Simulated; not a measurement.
`CC(O)([SiH3])Cl` and `CC([SiH3])Cl` differ in one atom or group.

PBE0-D4/def2-TZVP geometries, multiplicity 1. Each molecule was computed in one conformer, which needn't be the lowest.

| property | `CC(O)([SiH3])Cl` |
| --- | --- |
| ideal-gas entropy at 298 K and 1 bar (rigid rotor, harmonic PBE0-D4/def2-TZVP) / J/(mol·K) | 347 |
| LUMO energy (ωB97M-V/def2-TZVPP) / eV | 1.65 |
| HOMO–LUMO gap (ωB97M-V/def2-TZVPP) / eV | 11.72 |
| HOMO–LUMO gap (B3LYP/def2-TZVPP) / eV | 7.31 |
| HOMO energy (B3LYP/def2-TZVPP) / eV | -7.63 |
| size of the dipole moment (B3LYP/def2-TZVPP) / D | 1.47 |

(1) Give the same properties after the change, and the shifts. (Best estimate.)

## Answers

(1) Computed: 
```
                                                                                  property  `CC([SiH3])Cl`  shift
ideal-gas entropy at 298 K and 1 bar (rigid rotor, harmonic PBE0-D4/def2-TZVP) / J/(mol·K)             327    -20
                                                     LUMO energy (ωB97M-V/def2-TZVPP) / eV            1.89   0.24
                                                   HOMO–LUMO gap (ωB97M-V/def2-TZVPP) / eV           12.11   0.39
                                                     HOMO–LUMO gap (B3LYP/def2-TZVPP) / eV            7.70   0.39
                                                       HOMO energy (B3LYP/def2-TZVPP) / eV           -7.76  -0.13
                                          size of the dipole moment (B3LYP/def2-TZVPP) / D            1.78   0.31
```

With PBE0 the HOMO falls by 0.14 eV and the LUMO rises by 0.25 eV, so the gap widens by about 0.39 eV. PBE moves the HOMO by -0.18 eV and ωB97M-V by -0.15 eV. The zero-point energy changes by -11.0 kJ/mol with -3 modes. Dipoles are sizes alone; their direction can turn.

Positive LUMOs are unbound, so they and the gaps depend on the basis.

B3LYP here is the variant with VWN-RPA as its local correlation; programs differ in this.

Wall times of runs on species here (11 to 12 atoms): PBE0-D4/def2-TZVPP single point (2 runs), 2.9 to 4.6 s each; B97M-V/def2-TZVPP single point (2 runs), 9 to 13 s each; wB97M-V/def2-TZVPP single point (2 runs), 11 to 20 s each; PBE0-D4/def2-TZVP relaxation (2 runs), 20 to 52 s each; PBE0-D4/def2-TZVP vibrational analysis (2 runs), 2.2 to 3.8 min each. They ran on 4 threads of Arm Neoverse V1. The hosts were shared, and the program was a development build.
